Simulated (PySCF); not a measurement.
Species: C5H12Si.
Cartesian coordinates in Å at the PBE0-D3(BJ)/def2-SVP level; atoms count from 1:
```xyz
18
C5H12Si angstrom
C     -0.901   -2.060   -0.467
C     -1.114   -0.609   -0.742
C     -0.601    0.434   -0.066
C     -0.902    1.846   -0.475
C      0.335    0.290    1.105
Si     2.140    0.183    0.542
H     -1.851   -2.560   -0.212
H     -0.508   -2.577   -1.359
H     -0.195   -2.243    0.355
H     -1.769   -0.377   -1.591
H     -1.397    2.396    0.343
H      0.024    2.400   -0.709
H     -1.554    1.885   -1.360
H      0.117   -0.607    1.705
H      0.240    1.154    1.784
H      3.064    0.165    1.720
H      2.490    1.358   -0.314
H      2.354   -1.065   -0.252
```

Linear response at CAM-B3LYP/def2-SVPD (PySCF, frozen core in the response, non-relativistic). Geometry: PBE0-D3(BJ)/def2-SVP, one conformer, isolated molecule.

Static isotropic polarisability: 91.12 au (13.50 Å³), principal values 75.3, 91.1, 106.9 au.

**Question.** What is the polarisability at 1064 nm and at the sodium D line?

**Answer.** 92.02 au at 1064 nm (+1.0 %), 94.15 au at 589.3 nm (+3.3 %). The rise at 589.3 nm is 3.39 times that at 1064 nm; a pure ω² law gives 3.26. The lowest singlet lies at 200 nm, shorter than both wavelengths.

**Question.** What is the isotropic C6 coefficient between two such molecules, C6 = (3/π)∫α(iω)² dω?

**Answer.** 3155 au (Eh·bohr⁶) by a ten-point quadrature over imaginary frequencies, which is 1890 eV·Å⁶ or 182 J·nm⁶/mol.

**Question.** Which effective excitation energy ω̄ makes London's formula C6 = (3/4)α²ω̄ exact here?

**Answer.** ω̄ = 4·C6/(3α²) = 0.507 Eh = 13.8 eV. A one-pole form α(ω) = α/(1 − ω²/ω̄²) fitted to the 1064 nm value gives 11.8 eV. London's choice of the ionisation energy (8.46 eV, ΔSCF at the same level) gives C6 = 1940 au, 39 % too low.

**Question.** How anisotropic is the static polarisability, by Δα² = ½[(α1 − α2)² + (α2 − α3)² + (α3 − α1)²]?

**Answer.** Δα = 27.3 au, or 0.30 of the isotropic value.

**Question.** The lowest 10 singlets have (eV, f): 6.20, 0.006; 6.64, 0.425; 6.94, 0.024; 7.12, 0.017; 7.19, 0.010; 7.52, 0.017; 7.54, 0.014; 7.99, 0.012; 8.20, 0.007; 8.26, 0.017. What share of the static polarisability do they carry in the sum over states α = Σ f/ω²?

**Answer.** 8.82 au, 9.7 % of α; the largest term, 7.13 au, is that of the state at 6.64 eV. Their oscillator strengths add up to 0.55. Higher states carry the rest.

**Question.** What n − 1 at the D line would an ideal gas of it have at 273.15 K and 1 atm (2.6868 × 10¹⁹ cm⁻³), by n − 1 = 2π·N·α′?

**Answer.** 23.55 × 10⁻⁴, a formal value whether or not that pressure can be reached.

**Question.** How many electrons N does the Slater–Kirkwood formula C6 = (3/4)·√N·α^(3/2) need to give this C6?

**Answer.** N = (4·C6/3)²/α³ = 23.4; the species has 56 electrons in all.

**Question.** What three-body coefficient follows from the one-pole estimate C9 = (3/4)·α·C6?

**Answer.** 216000 au. This is an estimate from the two numbers above, not a computed integral.

Cost: the TDDFT CAM-B3LYP/def2-SVPD run behind this (18 atoms in its input) needed 1.7 min of wall time on one thread of Arm Neoverse V1, with a peak memory of 1 GiB. The host was shared with other jobs, which can slow a run.
